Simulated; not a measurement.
`[SiH3]OBC=S` + H₂ → `BC=S` + `O[SiH3]` at 700 K and 1 bar (hydrogenolysis of a B–O bond).

Gas-phase electronic energies from the program, PBE0-D4/def2-TZVP geometries. CCSD(T)/CBS adds triple-zeta CCSD(T) − MP2 to the extrapolated MP2 energy (def2 sets, frozen cores). This one scheme is used for every species. Each species was taken in one conformer, which may not be the lowest. Close contacts that the SMILES don't draw, and that count in the energies: S···B 2.17 Å in `BC=S`.

| species | CCSD(T)/CBS energy (Eh) | H − E (kJ/mol) | S (J/(mol·K)) |
| --- | --- | --- | --- |
| `[SiH3]OBC=S` | -827.92915 | 234.2 | 486.5 |
| H₂ | -1.17544 | 46.8 | 155.3 |
| `BC=S` | -462.37211 | 140.2 | 331.9 |
| `O[SiH3]` | -366.69042 | 144.6 | 321.6 |

H − E and S are ideal-gas, rigid-rotor, harmonic terms from PBE0-D4/def2-TZVP, for one conformer and one mirror image of each species. For small species the MP2-based limit differs from directly extrapolated CCSD(T) by up to some mEh (0.8 for H₂); such offsets cancel only in part. 1 Eh = 2625.50 kJ/mol, R = 8.31446 J/(mol·K).

Q: By hand: ΔE, ΔH, ΔS and ΔG.

A: ΔE = (-462.37211) + (-366.69042) − (-827.92915) − (-1.17544) = 0.04206 Eh = 110.4 kJ/mol. Δ(H − E) = 140.2 + 144.6 − 234.2 − 46.8 = 3.8, so ΔH = 114.2 kJ/mol. ΔS = 331.9 + 321.6 − 486.5 − 155.3 = 11.7 J/(mol·K). ΔG = 114.2 − 700 × (11.7)/1000 = 106.0 kJ/mol.

Q: By hand: the equilibrium constant, and the temperature at which ΔG would vanish if ΔH and ΔS stayed fixed.

A: log₁₀ K = −ΔG/(RT ln 10) = -7.9. ΔG = 0 at ΔH/ΔS = 9761 K, far beyond where these terms or the molecules hold.

The number of gas molecules stays the same, so ΔS is small and ΔH decides. A doubt of 5 kJ/mol in ΔE shifts log₁₀ K by 0.4 here. Other conformers and mirror images would add mixing entropy, several J/(mol·K) or more a flexible species. Modes under 60 cm⁻¹, often nearly free rotors, make the harmonic entropy too high. These are equilibria of isolated gas molecules and say nothing of rates. Largest T1 diagnostic: 0.021 (customary marks: 0.02 for closed shells, 0.045 for open ones).

Wall times of runs on species here (2 to 10 atoms): PBE0-D4/def2-TZVP relaxation (4 runs), 0.15 s to 1.7 min each; PBE0-D4/def2-TZVP vibrational analysis (4 runs), 0.15 to 68 s each. They ran on 2 to 4 threads of Intel Xeon 6975P-C (where recorded). Some hosts were shared, so the times are rough. The program was a development build.
